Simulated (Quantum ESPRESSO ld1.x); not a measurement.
All-electron atom: Rn XII in [Xe] 4f14 5d7 (the NIST ground configuration). Calculated with ld1.x of Quantum ESPRESSO 7.5: scalar-relativistic Kohn-Sham, revPBE, spin-unpolarised, spherical densities, point nucleus.

Normalised radial functions P(r) = r R(r), r in bohr:

r              4p      4f       5p
0.001599   0.0176  0.0000   0.0083
0.002133   0.0280  0.0000   0.0133
0.002845   0.0444  0.0000   0.0210
0.003794   0.0700  0.0000   0.0331
0.00506    0.1094  0.0000   0.0517
0.006749   0.1683  0.0001   0.0796
0.009002   0.2534  0.0002   0.1198
0.01201    0.3694  0.0005   0.1746
0.01601    0.5136  0.0013   0.2425
0.02136    0.6658  0.0037   0.3137
0.02849    0.7751  0.0098   0.3638
0.03799    0.7525  0.0252   0.3501
0.05067    0.4919  0.0615   0.2222
0.06813   -0.0693  0.1437  -0.0474
0.09087   -0.7440  0.3014  -0.3621
0.1212    -1.1219  0.5694  -0.5140
0.1616    -0.7307  0.9463  -0.2749
0.2156     0.4255  1.3495   0.3060
0.2876     1.5859  1.6101   0.7343
0.3835     1.8700  1.5652   0.4557
0.5115     1.2653  1.2092  -0.4434
0.6823     0.5139  0.7193  -1.2023
0.91       0.1183  0.3129  -1.2252
1.214      0.0136  0.0914  -0.7058
1.619      0.0006  0.0158  -0.2304
2.159      0.0000  0.0014  -0.0387
2.88       0.0000  0.0000  -0.0027
3.841      0.0000  0.0000  -0.0001
5.123      0.0000  0.0000  0.0000

4p: eigenvalue -975.34 eV, 2 radial nodes at r = 0.0661, 0.196 bohr, <r> = 0.381 bohr, 90 % of the charge inside 0.551 bohr. 4f: eigenvalue -394.50 eV, 0 radial nodes, <r> = 0.405 bohr, 90 % of the charge inside 0.634 bohr. 5p: eigenvalue -297.54 eV, 3 radial nodes at r = 0.0652, 0.187, 0.449 bohr, <r> = 0.845 bohr, 90 % of the charge inside 1.20 bohr.

Timing: the calculation behind this needed 0.76 s of wall time on one thread (processor not recorded).
